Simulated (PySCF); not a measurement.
From one molecule to another.

First species: Cu(C2H4)Cl, C2H4ClCu (singlet state).
SMILES: `[Cl][Cu]1<-[CH2]=[CH2]->1`

Second species: C3H11AsGe.
SMILES: `CC(C)[AsH][GeH3]`

Levels: PBE0/def2-SVPD for dipole moment, HOMO energy, LUMO energy, HOMO–LUMO gap, static isotropic polarisability and electronic spatial extent ⟨r²⟩ about the centre of nuclear charge; TDDFT PBE0/def2-SVPD for lowest singlet excitation; TDA PBE0/def2-SVPD for lowest triplet excitation (Tamm–Dancoff); PBE0-D3(BJ)/def2-SVP for rotational constant A and rotational constant C. Geometries: PBE0-D3(BJ)/def2-SVP. All species are isolated and taken at one optimised geometry, non-relativistic unless stated; the electronic structure was computed with PySCF and density fitting.

The conformers computed, where there is a choice (atom-mapped SMILES and torsion angles):
- `[CH3:1][CH:2]([CH3:3])[AsH:4][GeH3:5]`: C1–C2–As4–Ge5 74°

(1) Which has the higher S1 energy?

(2) Which has the higher dipole moment?

(3) Which has the higher rotational constant A?

(4) Which of the two has the higher HOMO energy, and by how much?

(5) Which has the higher static isotropic polarisability?

(6) Which has the higher HOMO–LUMO gap?

(7) Which has the higher rotational constant C?

(8) Which has the higher T1 energy?

## Answers

(1) The second: 5.75 eV against 3.83 eV, a difference of 1.92 eV.

(2) The first: 6.45 D against 1.21 D, a difference of 5.24 D.

(3) The first: 23.955 GHz against 3.270 GHz, a difference of 20.685 GHz.

(4) The second: -6.94 eV against -7.39 eV, a difference of 0.45 eV.

(5) The second: 106.5 au against 62.2 au, a difference of 44.3 au.

(6) The second: 6.80 eV against 5.23 eV, a difference of 1.57 eV.

(7) The first: 1.840 GHz against 0.876 GHz, a difference of 0.964 GHz.

(8) The second: 4.85 eV against 3.65 eV, a difference of 1.20 eV.

On the first: S1 lies 1.40 eV below the HOMO–LUMO gap; its leading configuration is HOMO→LUMO, weight 0.93. The 15 singlets span 3.83 to 7.16 eV, and their oscillator strengths add up to 0.41.

On the second: The dipole matches unit charges of opposite sign 0.25 Å apart (1 e·Å = 4.8032 D). The 10 singlets span 5.75 to 7.47 eV, and their oscillator strengths add up to 0.60. The calculation is non-relativistic and has no spin–orbit coupling, an omission that weighs most on arsenic and germanium.

Wall-clock times with 8 to 16 atoms in the input: PBE0-D3(BJ)/def2-SVP geometry optimisation (2 runs), 21 to 60 s each; TDDFT PBE0/def2-SVPD (2 runs), 13 s to 2.4 min each. They ran on one thread (processor not recorded). The times give a sense of scale, and aren't a controlled comparison.
